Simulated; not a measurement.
Input (wB97X-V/def2-TZVP):

Input:
```yaml
crystal:
  periodic: [false, false, false]
  atoms:
    - {symbol: Re, position_ang: [0.06611027, -0.07639622, 0.06696306]}
    - {symbol: O, position_ang: [0.91796332, 0.58469534, -1.26759985]}
    - {symbol: O, position_ang: [-1.53774712, 0.13151920, 0.63982120]}
basis:
  gaussian:
    orbitals: def2-TZVP
hamiltonian:
  xc: {name: wB97X-V}
magnetization: {spin_polarized: true, initial_magnetization: 3}
relax: {f_tol: 0.003, max_steps: 100}
```

Output:

```
Functional definition: wB97X-V
integrals: 0.04 GiB planned
659 factors; their error is unknown
integrals: 0.08 GiB planned
135 factors; integrals over basis functions are off by at most 1.2e-5 eV
mean field: 0.53 GiB planned
mean field evaluation 1: about -6211.3986 eV, gradient 5.7e1 eV
mean field evaluation 2: about -6129.9672 eV, gradient 1.6e2 eV
mean field evaluation 4: about -6222.9070 eV, gradient 2.4e0 eV
mean field evaluation 8: about -6222.9728 eV, gradient 1.3e-1 eV
mean field evaluation 16: about -6222.9879 eV, gradient 2.1e-3 eV
mean field -6222.98789886 eV, -228.6905871903 hartree, gradient 1.0e-5 eV, S^2 3.758211; 0 other end points of the search recorded, 0 dependent functions left out
the calculation of the forces begins
reference -6222.98789911 eV, -228.6905871998 hartree; 17, 14 occupied and 85, 88 virtual orbitals, 659 factors
relax step   1: F+E_penalty+E_count = -6222.98789886 eV  Δ(F+E_penalty+E_count) = +0.000e0 eV  max|allowed force component| = 8.958e-1 eV/Å  Δτ_max = 0.0000 Å  (47 SCF iters, accepted)
these checks for a lower state are left out or cut short: starts, cluster_reference, orbital_swaps, neighbouring_geometries, increment
integrals: 0.04 GiB planned
659 factors; their error is unknown
integrals: 0.08 GiB planned
135 factors; integrals over basis functions are off by at most 1.2e-5 eV
mean field: 0.53 GiB planned
mean field evaluation 32: about -6223.0027 eV, gradient 1.9e-5 eV
mean field -6223.00270689 eV, -228.6911313754 hartree, gradient 1.9e-5 eV, S^2 3.757597; 0 other end points of the search recorded, 0 dependent functions left out
the calculation of the forces begins
reference -6223.00270718 eV, -228.6911313860 hartree; 17, 14 occupied and 85, 88 virtual orbitals, 659 factors
relax step   2: F+E_penalty+E_count = -6223.00270689 eV  Δ(F+E_penalty+E_count) = -1.481e-2 eV  max|allowed force component| = 8.675e-2 eV/Å  Δτ_max = 0.0147 Å  (48 SCF iters, accepted)
these checks for a lower state are left out or cut short: starts, cluster_reference, orbital_swaps, neighbouring_geometries, increment
integrals: 0.04 GiB planned
659 factors; their error is unknown
integrals: 0.08 GiB planned
135 factors; integrals over basis functions are off by at most 1.2e-5 eV
mean field: 0.53 GiB planned
mean field -6223.00325322 eV, -228.6911514526 hartree, gradient 2.1e-5 eV, S^2 3.757516; 0 other end points of the search recorded, 0 dependent functions left out
the calculation of the forces begins
reference -6223.00325351 eV, -228.6911514635 hartree; 17, 14 occupied and 85, 88 virtual orbitals, 659 factors
relax step   3: F+E_penalty+E_count = -6223.00325322 eV  Δ(F+E_penalty+E_count) = -5.463e-4 eV  max|allowed force component| = 1.827e-2 eV/Å  Δτ_max = 0.0049 Å  (47 SCF iters, accepted)
these checks for a lower state are left out or cut short: starts, cluster_reference, orbital_swaps, neighbouring_geometries, increment
integrals: 0.04 GiB planned
659 factors; their error is unknown
integrals: 0.08 GiB planned
135 factors; integrals over basis functions are off by at most 1.2e-5 eV
mean field: 0.53 GiB planned
mean field -6223.00333661 eV, -228.6911545174 hartree, gradient 1.7e-5 eV, S^2 3.757444; 0 other end points of the search recorded, 0 dependent functions left out
the calculation of the forces begins
reference -6223.00333691 eV, -228.6911545285 hartree; 17, 14 occupied and 85, 88 virtual orbitals, 659 factors
relax step   4: F+E_penalty+E_count = -6223.00333661 eV  Δ(F+E_penalty+E_count) = -8.340e-5 eV  max|allowed force component| = 1.779e-3 eV/Å  Δτ_max = 0.0028 Å  (49 SCF iters, accepted)
integrals: 0.04 GiB planned
659 factors; their error is unknown
integrals: 0.08 GiB planned
135 factors; integrals over basis functions are off by at most 1.2e-5 eV
mean field: 0.53 GiB planned
mean field evaluation 64: about -6223.0033 eV, gradient 3.8e-3 eV
mean field -6223.00333661 eV, -228.6911545174 hartree, gradient 2.4e-5 eV, S^2 3.757444; 1 other end points of the search recorded, 0 dependent functions left out
the calculation of the forces begins
reference -6223.00333691 eV, -228.6911545285 hartree; 17, 14 occupied and 85, 88 virtual orbitals, 659 factors
Total energy: -6223.00333691 eV, -228.6911545285 hartree
Atom 0 at     0.067563    -0.078075     0.068434 Å, force    -0.001105     0.001277    -0.001119 eV/Å
Atom 1 at     0.902226     0.582764    -1.256676 Å, force    -0.000674    -0.000865     0.001512 eV/Å
Atom 2 at    -1.523462     0.135129     0.627426 Å, force     0.001779    -0.000412    -0.000393 eV/Å
Dipole moment:     0.241335    -0.278884     0.244448 e Å
```

The spin state was set by rule; other spins were not relaxed.
